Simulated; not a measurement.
Reactions of C3H9P (`CP(C)C`).

Program: an electronic-structure code. Geometries: PBE0-D4/def2-TZVP. ΔE: electronic, gas phase. CBS: MP2 limit from def2 TZ/QZ plus the TZ coupled-cluster correction, frozen cores. This one scheme is used for every species. Double bonds are as drawn, so ΔE can hold a change between cis and trans. Functionals use def2-TZVPP. One conformer a species, not always the lowest.

```csv
reaction,B97M-V (eV),CCSD(T)/CBS(def2) (eV)
`CP(C)C` + `CNN` → `CNNC` + `CPC`,0.55,0.55
`CP(C)C` + `CCCC#N` → `CCCCC#N` + `CPC`,0.27,0.26
`CP(C)C` + `NBF` → `CNBF` + `CPC`,0.63,0.63
`CP(C)C` + `[SiH3]/C=C/[SiH3]` → `C[SiH2]/C=C/[SiH3]` + `CPC`,-0.19,-0.17
```

Largest T1 diagnostic: 0.012, for `[SiH3]/C=C/[SiH3]`.

Wall times of runs on species here: PBE0-D4/def2-TZVP vibrational analysis (10 runs), 11 s to 2.7 min each. They ran on 2 to 4 threads of various AMD EPYC, Arm Neoverse and Intel Xeon processors (where recorded), plus one NVIDIA H100 GPU for 2 of the runs. Some shared hosts and GPUs; development build.
